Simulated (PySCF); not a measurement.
# Telling isomers of C11H15N apart by NMR

Equivalent nuclei averaged, no solvent, non-relativistic, a single conformation. Geometry: PBE0-D3(BJ)/def2-SVP; couplings computed with B3LYP/pcJ-1 (spin–dipole term left out of most H,H and C,H couplings); NMR shieldings at PBE0/pcSseg-1/GIAO; PySCF 2.14.0 with density-fitted response routines.

Scale: ¹H and ¹³C vs TMS (reference shieldings calculated alike). Multiplet labels drop J under 1 Hz and among equivalent protons, and merge close values. Unscaled 3J(H,H) run several per cent high. Shifts are as computed. Against solution values, carbons near 30 ppm lie about +2 ppm off and those near 130 ppm about +5 ppm. Of 1309 compounds with measured shifts, 239 miss one by over three times the rms of a fit or turn the order of signals round; such compounds aren't used in these exercises.

(1) Tabulate the signals of `c1ccc(N2CCCCC2)cc1`, `CN1CCCCc2ccccc21` and their relative energies.

(2) What is the quickest way to tell c1ccc(N2CCCCC2)cc1 from CN1CCCCc2ccccc21?

Results:

(1) 
```tsv
SMILES	carbon types	δC	δH	E rel. (kcal/mol)
c1ccc(N2CCCCC2)cc1	1×C 5×CH 5×CH2	153.1, 134.7, 120.1, 114.3, 42.8, 24.2, 20.3	7.28 (dd, 2H), 6.72 (t, 1H), 6.48 (d, 2H), 3.10 (m, 4H), 1.76 (m, 4H), 1.60 (m, 2H)	2.3
CN1CCCCc2ccccc21	2×C 4×CH 4×CH2 1×CH3	158.0, 140.8, 135.7, 132.2, 126.1, 120.6, 57.1, 43.7, 38.8, 33.3, 28.1	7.24 (ddd, 1H), 7.20 (dd, 1H), 6.98 (t, 1H), 6.87 (d, 1H), 2.80 (s, 3H), 2.64 (m, 2H), 2.50 (m, 2H), 1.55 (m, 2H), 1.36 (m, 2H)	0.0
```

Energies are electronic energies at PBE0/pcSseg-1 on these geometries, without zero-point or thermal terms, each for the one conformer computed, which needn't be the lowest.

(2) Count the carbon signals: 7 against 11. The first has an sp3 CH2 in a ring at 20.3 ppm, the second a methyl carbon bonded to N (CH3) at 43.7 ppm. Their most deshielded carbons lie at 153.1 and 158.0 ppm.

Wall times with 27 atoms in the input: PBE0/pcSseg-1 NMR shielding (2 runs), 25 to 44 s each; B3LYP/pcJ-1 indirect spin-spin coupling (2 runs), 83 s to 2.2 min each. They ran on 2 threads of AMD EPYC 7B13 or AMD EPYC 9R45. Each time covers all that its run computed. The hosts were shared, so the times are rough.
